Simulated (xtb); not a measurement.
xtb input (GFN2-xTB):

```bash
xtb mol.xyz --gfn 2 --sp --chrg 1 --uhf 1
```
mol.xyz:
```
4

Nb     0.26755616     0.12327837     0.34899699
O      1.52732369    -0.83754635    -0.31113136
O     -0.47416462    -1.19608198     1.29710490
Cl    -1.14088677     0.65968315    -1.30568617
```

Output:

```
           -------------------------------------------------
          |                Calculation Setup                |
           -------------------------------------------------

           -------------------------------------------------
          |                 G F N 2 - x T B                 |
           -------------------------------------------------

        Reference                      10.1021/acs.jctc.8b01176
      * Hamiltonian:
        H0-scaling (s, p, d)           1.850000    2.230000    2.230000
        zeta-weighting                 0.500000
      * Dispersion:
        s8                             2.700000
        a1                             0.520000
        a2                             5.000000
        s9                             5.000000
      * Repulsion:
        kExp                           1.500000    1.000000
        rExp                           1.000000
      * Coulomb:
        alpha                          2.000000
        third order                    shell-resolved
        anisotropic                    true
        a3                             3.000000
        a5                             4.000000
        cn-shift                       1.200000
        cn-exp                         4.000000
        max-rad                        5.000000

          ...................................................
          :                      SETUP                      :
          :.................................................:
          :  # basis functions                  28          :
          :  # atomic orbitals                  26          :
          :  # shells                           10          :
          :  # electrons                        23          :
          :  max. iterations                   250          :
          :  Hamiltonian                  GFN2-xTB          :
          :  restarted?                      false          :
          :  GBSA solvation                  false          :
          :  PC potential                    false          :
          :  electronic temp.          300.0000000     K    :
          :  accuracy                    1.0000000          :
          :  -> integral cutoff          0.2500000E+02      :
          :  -> integral neglect         0.1000000E-07      :
          :  -> SCF convergence          0.1000000E-05 Eh   :
          :  -> wf. convergence          0.1000000E-03 e    :
          :  Broyden damping             0.4000000          :
          :  net charge                          1          :
          :  unpaired electrons                  1          :
          ...................................................

 iter      E             dE          RMSdq      gap      omega  full diag
   1     22.4295368  0.224295E+02  0.608E+01    0.88       0.0  T
   2     -4.4425044 -0.268720E+02  0.401E+01   10.69       1.0  T
   3     -6.4501621 -0.200766E+01  0.294E+01   10.77       1.0  T
   4    -12.0765822 -0.562642E+01  0.267E+01    4.12       1.0  T
   5    -10.5270589  0.154952E+01  0.239E+01    7.41       1.0  T
   6    -10.8198008 -0.292742E+00  0.233E+01    6.95       1.0  T
   7    -11.3554245 -0.535624E+00  0.241E+01    6.08       1.0  T
   8     -4.5295759  0.682585E+01  0.354E+01    0.39       1.0  T
   9    -12.0320573 -0.750248E+01  0.176E+01    5.25       1.0  T
  10    -13.9333469 -0.190129E+01  0.933E+00    1.89       1.0  T
  11    -13.7118652  0.221482E+00  0.103E+01    1.38       1.0  T
  12    -13.0268335  0.685032E+00  0.132E+01    0.89       1.0  T
  13    -13.1262987 -0.994651E-01  0.122E+01    0.93       1.0  T
  14    -12.8371455  0.289153E+00  0.134E+01    0.80       1.0  T
  15    -13.4096743 -0.572529E+00  0.785E+00    3.27       1.0  T
  16    -13.9043503 -0.494676E+00  0.417E+00    1.64       1.0  T
  17    -13.7382801  0.166070E+00  0.578E+00    1.34       1.0  T
  18    -12.8004880  0.937792E+00  0.118E+01    0.78       1.0  T
  19    -12.3594555  0.441033E+00  0.138E+01    0.63       1.0  T
  20    -12.6960159 -0.336560E+00  0.121E+01    0.74       1.0  T
  21    -13.9246221 -0.122861E+01  0.238E+00    1.76       1.0  T
  22    -13.9337181 -0.909601E-02  0.223E+00    1.81       1.0  T
  23    -13.8939597  0.397583E-01  0.255E+00    1.64       1.0  T
  24    -13.8993002 -0.534043E-02  0.244E+00    1.65       1.0  T
  25    -13.9393117 -0.400115E-01  0.113E+00    1.81       1.0  T
  26    -13.9308295  0.848220E-02  0.159E+00    1.76       1.0  T
  27    -13.9297105  0.111900E-02  0.164E+00    1.75       1.0  T
  28    -13.9328017 -0.309119E-02  0.149E+00    1.76       1.0  T
  29    -13.9357679 -0.296625E-02  0.133E+00    1.78       1.0  T
  30    -13.9384563 -0.268841E-02  0.118E+00    1.80       1.0  T
  31    -13.9462375 -0.778121E-02  0.440E-01    1.88       1.0  T
  32    -13.9473611 -0.112353E-02  0.185E-01    1.92       1.0  T
  33    -13.9473891 -0.280627E-04  0.147E-01    1.94       1.0  T
  34    -13.9472600  0.129096E-03  0.168E-01    1.95       1.0  T
  35    -13.9472781 -0.181197E-04  0.150E-01    1.94       1.0  T
  36    -13.9473693 -0.911343E-04  0.102E-01    1.94       1.0  T
  37    -13.9474096 -0.403695E-04  0.602E-02    1.93       1.0  T
  38    -13.9474179 -0.826172E-05  0.400E-02    1.93       1.3  T
  39    -13.9474204 -0.250956E-05  0.289E-02    1.93       1.7  T
  40    -13.9474228 -0.243015E-05  0.156E-02    1.93       3.2  T
  41    -13.9474240 -0.111301E-05  0.712E-03    1.93       7.0  T
  42    -13.9474242 -0.284093E-06  0.325E-03    1.93      15.4  T
  43    -13.9474243 -0.663781E-07  0.772E-04    1.93      64.8  T
  44    -13.9474243 -0.384596E-08  0.121E-04    1.93     414.4  T

   *** convergence criteria satisfied after 44 iterations ***

         #    Occupation            Energy/Eh            Energy/eV
      -------------------------------------------------------------
         1        2.0000           -1.3670310             -37.1988
       ...           ...                  ...                  ...
         6        2.0000           -0.7847337             -21.3537
         7        2.0000           -0.7738148             -21.0566
         8        2.0000           -0.7635806             -20.7781
         9        2.0000           -0.7612683             -20.7152
        10        1.9992           -0.7475091             -20.3408
        11        1.9987           -0.7470071             -20.3271
        12        1.0021           -0.7348153             -19.9953 (HOMO)
        13                         -0.6639926             -18.0682 (LUMO)
        14                         -0.5968941             -16.2423
        15                         -0.5892135             -16.0333
        16                         -0.5296955             -14.4137
        17                         -0.5066898             -13.7877
       ...                                ...                  ...
        26                          0.3452563               9.3949
      -------------------------------------------------------------
                  HL-Gap            0.0708227 Eh            1.9272 eV
             Fermi-level           -0.7200472 Eh          -19.5935 eV

 SCC (total)                   0 d,  0 h,  0 min,  0.010 sec
 SCC setup                      ...        0 min,  0.000 sec (  2.705%)
 Dispersion                     ...        0 min,  0.000 sec (  0.747%)
 classical contributions        ...        0 min,  0.000 sec (  0.356%)
 integral evaluation            ...        0 min,  0.001 sec (  9.308%)
 iterations                     ...        0 min,  0.007 sec ( 74.504%)
 molecular gradient             ...        0 min,  0.001 sec ( 11.082%)
 printout                       ...        0 min,  0.000 sec (  1.118%)

         :::::::::::::::::::::::::::::::::::::::::::::::::::::
         ::                     SUMMARY                     ::
         :::::::::::::::::::::::::::::::::::::::::::::::::::::
         :: total energy             -13.913487100143 Eh    ::
         :: gradient norm              0.031555634070 Eh/a0 ::
         :: HOMO-LUMO gap              1.927184036030 eV    ::
         ::.................................................::
         :: SCC energy               -13.947424057778 Eh    ::
         :: -> isotropic ES            0.148466474873 Eh    ::
         :: -> anisotropic ES         -0.004005339720 Eh    ::
         :: -> anisotropic XC         -0.013960797098 Eh    ::
         :: -> dispersion             -0.002517663620 Eh    ::
         :: repulsion energy           0.033936957635 Eh    ::
         :: add. restraining           0.000000000000 Eh    ::
         :: total charge               1.000000000142 e     ::
         :::::::::::::::::::::::::::::::::::::::::::::::::::::

           -------------------------------------------------
          |                Property Printout                |
           -------------------------------------------------

    * Orbital Energies and Occupations

         #    Occupation            Energy/Eh            Energy/eV
      -------------------------------------------------------------
         1        2.0000           -1.3670310             -37.1988
         2        2.0000           -1.0201848             -27.7606
         3        2.0000           -0.9464723             -25.7548
         4        2.0000           -0.8217926             -22.3621
         5        2.0000           -0.7888098             -21.4646
         6        2.0000           -0.7847337             -21.3537
         7        2.0000           -0.7738148             -21.0566
         8        2.0000           -0.7635806             -20.7781
         9        2.0000           -0.7612683             -20.7152
        10        1.9992           -0.7475091             -20.3408
        11        1.9987           -0.7470071             -20.3271
        12        1.0021           -0.7348153             -19.9953 (HOMO)
        13                         -0.6639926             -18.0682 (LUMO)
        14                         -0.5968941             -16.2423
        15                         -0.5892135             -16.0333
        16                         -0.5296955             -14.4137
        17                         -0.5066898             -13.7877
        18                         -0.4671032             -12.7105
        19                         -0.2870395              -7.8107
        20                         -0.2864945              -7.7959
        21                         -0.2791714              -7.5966
        22                         -0.2754873              -7.4964
        23                         -0.2747901              -7.4774
       ...                                ...                  ...
        26                          0.3452563               9.3949
      -------------------------------------------------------------
                  HL-Gap            0.0708227 Eh            1.9272 eV
             Fermi-level           -0.7200472 Eh          -19.5935 eV

     #   Z          covCN         q      C6AA      α(0)
     1  41 Nb       2.236     0.472   412.903    42.854
     2   8 O        0.734     0.017    14.921     5.176
     3   8 O        0.734     0.021    14.861     5.166
     4  17 Cl       0.767     0.490    85.565    14.150

 Mol. C6AA /au·bohr⁶  :       1349.854890
 Mol. C8AA /au·bohr⁸  :     104083.675201
 Mol. α(0) /au        :         67.346481

Wiberg/Mayer (AO) data.
largest (>0.10) Wiberg bond orders for each atom

 ---------------------------------------------------------------------------
     #   Z sym  total        # sym  WBO       # sym  WBO       # sym  WBO
 ---------------------------------------------------------------------------
     1  41 Nb   6.186 --     2 O    2.277     3 O    2.174     4 Cl   1.735
     2   8 O    2.745 --     1 Nb   2.277     3 O    0.236     4 Cl   0.232
     3   8 O    2.680 --     1 Nb   2.174     4 Cl   0.270     2 O    0.236
Note: The following floating-point exceptions are signalling: IEEE_UNDERFLOW_FLAG IEEE_DENORMAL
normal termination of xtb
     4  17 Cl   2.238 --     1 Nb   1.735     3 O    0.270     2 O    0.232
 ---------------------------------------------------------------------------

Topologies differ in total number of bonds
Writing topology from bond orders to xtbtopo.mol

molecular dipole:
                 x           y           z       tot (Debye)
 q only:       -0.787       0.645      -0.854
   full:       -0.944       2.752      -0.545       7.524
molecular quadrupole (traceless):
                xx          xy          yy          xz          yz          zz
 q only:        0.425      -1.941      -1.999       4.029      -2.304       1.574
  q+dip:       -0.332      -0.894      -2.224       6.331      -0.507       2.556
   full:       -0.652      -0.256      -1.928       6.471       0.496       2.580

           -------------------------------------------------
          | TOTAL ENERGY              -13.913487100143 Eh   |
          | GRADIENT NORM               0.031555634070 Eh/α |
          | HOMO-LUMO GAP               1.927184036030 eV   |
           -------------------------------------------------

------------------------------------------------------------------------
------------------------------------------------------------------------
 total:
 SCF:
```
